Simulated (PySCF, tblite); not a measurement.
Parent: `[F:1][C:2]([F:3])([F:4])[O:5][c:6]1[cH:7][cH:8][cH:9][s:10]1` with C2–O5–C6–C7 0°, C5H3F3OS.

The geometries are computed with GFN2-xTB (gas phase). One conformer each, not checked by frequencies here.

```
coordinate of the parent    value
                   F1–C2  1.325 Å
                   C2–F3  1.343 Å
                   C2–F4  1.343 Å
                   C2–O5  1.320 Å
                   O5–C6  1.394 Å
                   C6–C7  1.356 Å
                   C7–C8  1.416 Å
                   C8–C9  1.354 Å
                  C9–S10  1.724 Å
                  C6–S10  1.723 Å
                F1–C2–F3   107.0°
                F1–C2–F4   107.1°
                F1–C2–O5   109.1°
                F3–C2–F4   105.5°
                F3–C2–O5   113.9°
                F4–C2–O5   113.9°
                C2–O5–C6   117.7°
                O5–C6–C7   130.7°
               O5–C6–S10   115.9°
               C7–C6–S10   113.4°
                C6–C7–C8   111.2°
                C7–C8–C9   113.0°
               C8–C9–S10   112.4°
               C6–S10–C9    90.0°
```

How does the shared frame change in `[F:1][C:2]([F:3])([F:4])[O:5][c:6]1[cH:7][cH:8][c:9]([SH:10])[s:11]1` with C2–O5–C6–C7 0°, C8–C9–S10–H 180°, C5H3F3OS2? Atoms pair as F1 = F1, C2 = C2, F3 = F3, F4 = F4, O5 = O5, C6 = C6, C7 = C7, C8 = C8, C9 = C9, S10 = S11 (parent first).

```
   parent   relative  value in the relative  change
    F1–C2      F1–C2                1.324 Å  -0.001
    C2–F3      C2–F3                1.343 Å   0.000
    C2–F4      C2–F4                1.343 Å   0.000
    C2–O5      C2–O5                1.321 Å  +0.001
    O5–C6      O5–C6                1.394 Å   0.000
    C6–C7      C6–C7                1.355 Å  -0.001
    C7–C8      C7–C8                1.415 Å  -0.001
    C8–C9      C8–C9                1.360 Å  +0.006
   C9–S10     C9–S11                1.743 Å  +0.019
   C6–S10     C6–S11                1.727 Å  +0.004
 F1–C2–F3   F1–C2–F3                 107.1°    +0.1
 F1–C2–F4   F1–C2–F4                 107.1°     0.0
 F1–C2–O5   F1–C2–O5                 109.0°    -0.1
 F3–C2–F4   F3–C2–F4                 105.5°     0.0
 F3–C2–O5   F3–C2–O5                 113.8°    -0.1
 F4–C2–O5   F4–C2–O5                 113.8°    -0.1
 C2–O5–C6   C2–O5–C6                 117.5°    -0.2
 O5–C6–C7   O5–C6–C7                 131.2°    +0.5
O5–C6–S10  O5–C6–S11                 115.5°    -0.4
C7–C6–S10  C7–C6–S11                 113.4°     0.0
 C6–C7–C8   C6–C7–C8                 111.8°    +0.6
 C7–C8–C9   C7–C8–C9                 113.0°     0.0
C8–C9–S10  C8–C9–S11                 112.0°    -0.4
C6–S10–C9  C6–S11–C9                  89.8°    -0.2
```

Of the parent's bonds, C9–S10 changes most (+0.019 Å). Bonds of the relative outside the shared frame: C9–S10 1.752 Å. Point group Cs → Cs.

Run times: 40 s, on one thread of Arm Neoverse V1 (where recorded). Some hosts were shared with other jobs.
